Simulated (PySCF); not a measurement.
Sn(NMe2)2, SMILES C[N](C)[Sn][N](C)C (GFN2-xTB optimised geometry):

```
19

Sn    -0.663    -0.899     0.000
N      1.409    -0.899     0.000
C      2.096    -2.114     0.388
C      2.362     0.134    -0.325
H      2.764    -2.456    -0.409
H      2.698    -1.953     1.289
H      1.372    -2.903     0.598
H      2.919     0.462     0.561
H      3.089    -0.237    -1.056
H      1.845     0.986    -0.756
N     -1.153     1.114     0.000
C     -2.494     1.494    -0.393
C     -0.377     2.285     0.328
H     -2.989     2.060     0.403
H     -2.477     2.118    -1.293
H     -3.089     0.603    -0.606
H     -0.186     2.903    -0.557
H     -0.912     2.903     1.057
H      0.572     1.984     0.763
```

Method: B3LYP/def2-SVP, def2 effective core potentials past Kr (PySCF).

Problem. What are the frontier orbital energies and the dipole moment?

Solution. HOMO-2 -6.52 eV, HOMO-1 -6.06 eV, HOMO -5.32 eV, LUMO -1.43 eV, LUMO+1 0.54 eV; dipole moment 0.52 D.
